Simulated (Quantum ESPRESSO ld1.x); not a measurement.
Results of a calculation; reference values are marked as such.
Q: Es+, 98 electrons, occupied as [Rn] 5f10 6d1 7s1 (not the ground configuration). Code: ld1.x of Quantum ESPRESSO 7.5. Model: Dirac Kohn-Sham, relativistic LDA (MacDonald-Vosko exchange, VWN5 correlation), spin-unpolarised, spherical densities, point nucleus; open shells are shared between the two j in proportion to 2j + 1.

Spin-orbit splittings of the eigenvalues, e(l+1/2) - e(l-1/2), with zeta = 2 splitting/(2l+1) and mean radii in bohr:

| shell | occ. | splitting (eV) | zeta (eV) | <r> j=l-1/2 | <r> j=l+1/2 |
|---|---|---|---|---|---|
| 2p | 6 | 5462 | 3642 | 0.04047 | 0.05165 |
| 3p | 6 | 1285 | 856.6 | 0.1234 | 0.1434 |
| 3d | 10 | 250.2 | 100.1 | 0.1230 | 0.1288 |
| 4p | 6 | 347.8 | 231.9 | 0.2818 | 0.3202 |
| 4d | 10 | 62.38 | 24.95 | 0.3138 | 0.3249 |
| 4f | 14 | 17.30 | 4.942 | 0.3078 | 0.3131 |
| 5p | 6 | ? | ? | 0.5972 | 0.6781 |
| 5d | 10 | 13.44 | 5.376 | 0.7418 | 0.7695 |
| 5f | 10 | 1.895 | 0.5414 | 1.091 | 1.128 |
| 6p | 6 | 14.33 | 9.554 | 1.413 | 1.680 |
| 6d | 1 | 0.7661 | 0.3064 | 2.658 | 2.834 |

Estimate the 5p splitting.

A: 90.00 eV (zeta = 60.00 eV).

Timing: the run behind this took 2.2 s of wall time on one thread (processor not recorded).
